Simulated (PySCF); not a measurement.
**How methods differ on the ionisation energy of Es(60+)**

Es(60+) [Kr] 4d3 (4F) → Es(61+) [Kr] 4d2 (3F), as a difference of total energies. Calculation: PySCF 2.14, in an uncontracted even-tempered set (18 s from 9.2 bohr⁻², ratio 2.5; 14 p from 12 bohr⁻², ratio 2.5; 8 d from 12 bohr⁻², ratio 2.5; 4 f from 50 bohr⁻², ratio 2.7; 3 g from 76 bohr⁻², ratio 2.7); the spin-free X2C one-electron Hamiltonian (Gaussian nucleus). The calculations carry no spin-orbit coupling.

```
method  ionisation energy (eV)
   UHF                  3905.9
PBEsol                  3907.3
  TPSS                  3907.0
```

Spin-orbit coupling is strong in these open shells (close to jj coupling). The scalar numbers leave it out and a first-order estimate fails, so it can dominate the gap to the real levels.

Breit and QED terms and the two-electron picture change are absent.

For comparison: 3947 ± 10 eV (theoretical estimate listed by NIST; NIST Atomic Spectra Database, ionization energies).
